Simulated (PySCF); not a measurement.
Compound: C6H13N.
Numbering: `[CH2:1]=[CH:2][CH2:3][CH2:4][NH:5][CH2:6][CH3:7]` (hydrogens: H8, H9 on C1; H10 on C2; H11, H12 on C3; H13, H14 on C4; H15 on N5; H16, H17 on C6; H18, H19, H20 on C7)

Theory: PySCF 2.14.0, PBE0-D3(BJ)/def2-SVP geometry optimisation, gas phase.

Problem. What internal coordinates does the optimisation give?

Solution. 
```tsv
bond	length (bohr)
C1=C2	2.522
C2–C3	2.828
C3–C4	2.884
C4–N5	2.720
N5–C6	2.726
C6–C7	2.865
C1–H8	2.069
C1–H9	2.066
C2–H10	2.076
C3–H11, C3–H12	2.084
C4–H13	2.087
C4–H14	2.110
N5–H15	1.926
C6–H16	2.088
C6–H17	2.108
C7–H18, C7–H19, C7–H20	2.081
```

Bonds in one row agree within 0.02 bohr and their mean is given. A selection of angles:
```tsv
angle	degrees
C2–C1–H8	121.3
C2–C1–H9	121.6
H8–C1–H9	117.1
C1–C2–C3	125.5
C1–C2–H10	118.7
C3–C2–H10	115.7
C2–C3–C4	112.3
C2–C3–H11	109.4
C4–C3–H11	108.5
H11–C3–H12	107.5
C3–C4–N5	110.9
C3–C4–H13	109.1
N5–C4–H13	108.9
N5–C4–H14	113.0
H13–C4–H14	105.8
C4–N5–C6	114.8
C4–N5–H15	109.5
C6–N5–H15	110.4
N5–C6–C7	111.4
N5–C6–H16	108.1
N5–C6–H17	112.7
C7–C6–H16	109.5
H16–C6–H17	105.4
C6–C7–H18	111.1
C6–C7–H20	110.5
H18–C7–H19	107.5
H19–C7–H20	108.7
```

Dihedral angles: C1–C2–C3–C4 115° (anticlinal); C2–C3–C4–N5 -65° (synclinal); C3–C4–N5–C6 173° (antiperiplanar); C4–N5–C6–C7 -179° (antiperiplanar). The mirror-image conformer, all signs reversed, is as good.

Of the pairs four or more bonds apart, C2···H15 is among the closest relative to their van der Waals radii: 2.56 Å, 88 % of the sum of Bondi's values. N5 (secondary amine nitrogen) is pyramidal (angles 114.8°, 110.4° and 109.5°, sum 334.7°, 0.38 Å off the plane of its three neighbours). The 4 C–C bonds span 1.335 Å (C1=C2, drawn double) to 1.526 Å (C3–C4, drawn single), a spread of 0.191 Å.

Point group: C1 (no symmetry element, even within 0.4 Å). PBE0-D3(BJ)/def2-SVP frequencies: not computed here. One conformer, not necessarily the lowest.

Cost: the PBE0-D3(BJ)/def2-SVP geometry optimisation behind this (20 atoms in its input) took 1.8 min (wall time) on one thread of Intel Xeon Platinum 8488C, with a peak memory of 0.66 GiB. The host was shared with other jobs.
